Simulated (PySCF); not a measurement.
The same groups moved round the core (propene amino). All species are isolated molecules in the gas phase. One relaxed conformer stands for each flexible species; it need not be the lowest. Strings in code marks are SMILES.

The S1–T1 gap (TDA) from two functionals at the same geometries (r2SCAN-D4/def2-TZVP), both in PySCF: PBE-D3(BJ)/def2-TZVP and r2SCAN-D4/def2-TZVP. Excitations are Tamm–Dancoff values on a coarser integration grid. The basis has no diffuse functions, so Rydberg states are missing or too high.

| species | PBE-D3(BJ)/def2-TZVP (eV) |
|---|---|
| `C=C(C)N` | 0.96 |
| `NCC=C` | 0.35 |
| `C/C=C/N` | 1.08 |
| `N/C=C\C` | 0.82 |

Question: What does r2SCAN-D4/def2-TZVP give for each?

Answer: 
- `C=C(C)N`: 1.87
- `NCC=C`: 1.13
- `C/C=C/N`: 2.09
- `N/C=C\C`: 1.77
Over these rows, drawn at random from the members with no instability flagged (it was tested for open shells, ions and some series alone), PBE minus r2SCAN-D4: mean -0.91 eV, from -1.01 eV to -0.78 eV.
